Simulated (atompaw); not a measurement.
Pseudopotential generation for potassium (K): PAW (atompaw), PBE, scalar-relativistic.

atompaw 4.2.0.5 input, output lines left out:

```
K 19
GGA-PBE scalarrelativistic loggrid 1500 logderivrange -5 5 251
4 4 0 0 0 0
4 0 1
4 1 0
0 0 0
c
c
v
v
c
v
v
2
2.00 1.75 1.70 1.90
n
n
y
-0.05
y
1.15
n
custom rrkj gramschmidtortho sinc
bessel
2.00
2.00
2.00
0.50
1.90
2.00
```

Question: Does the generator finish with these settings?

Answer: No. atompaw 4.2.0.5 stopped with "atompaw: The overlap operator has at least one negative eigenvalue!": the overlap operator built from these waves and projectors is not positive definite.

Timing: the atompaw run behind this lasted 1.8 s of wall time on one thread (processor not recorded).
